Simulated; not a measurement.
The same redistribution along the group F, Cl, Br.

Calculated with an electronic-structure code (gas phase, PBE0-D4/def2-TZVP geometries, no zero-point term in ΔE). CCSD(T)/CBS is the MP2 limit (def2-TZVPP, def2-QZVPP) plus CCSD(T) − MP2 in def2-TZVPP, frozen cores. Functionals use def2-TZVPP. For Br, Ga outer-core shells are correlated without core-valence functions, which leaves a few kJ/mol of doubt a bond. Scalar relativity is left out up to krypton. One conformer a species, not always the lowest.

| reaction | HF/CBS(def2) (kcal/mol) | ωB97X-V (kcal/mol) | CCSD(T)/def2-SVP (kcal/mol) | PBE-D4 (kcal/mol) |
| --- | --- | --- | --- | --- |
| `[F][GaH2]` + `C[O][Zn][OH]` → `[OH][GaH][F]` + `C[O][ZnH]` | -7.9 | -8.6 | -11.5 | -8.7 |
| `[Cl][GaH2]` + `C[O][Zn][OH]` → `[OH][GaH][Cl]` + `C[O][ZnH]` | -9.0 | -10.4 | -13.1 | -10.6 |
| `[GaH2][Br]` + `C[O][Zn][OH]` → `[OH][GaH][Br]` + `C[O][ZnH]` | -8.9 | -10.4 | -13.1 | -10.7 |

Task: Give the CCSD(T)/CBS values in the same order. (An estimate is asked.)

Result: Computed: -7.8, -9.2, -9.2 kcal/mol.

Largest T1 diagnostic: 0.017, for `C[O][Zn][OH]`.

Wall times of runs on species here (4 to 8 atoms): PBE-D4/def2-TZVPP single point (8 runs), 0.5 to 3.4 s each; PBE0-D4/def2-TZVP vibrational analysis (8 runs), 6 s to 2 min each. They ran on 2 to 4 threads of various AMD EPYC and Arm Neoverse processors (where recorded). Some hosts were shared with other jobs. The program was a development build.
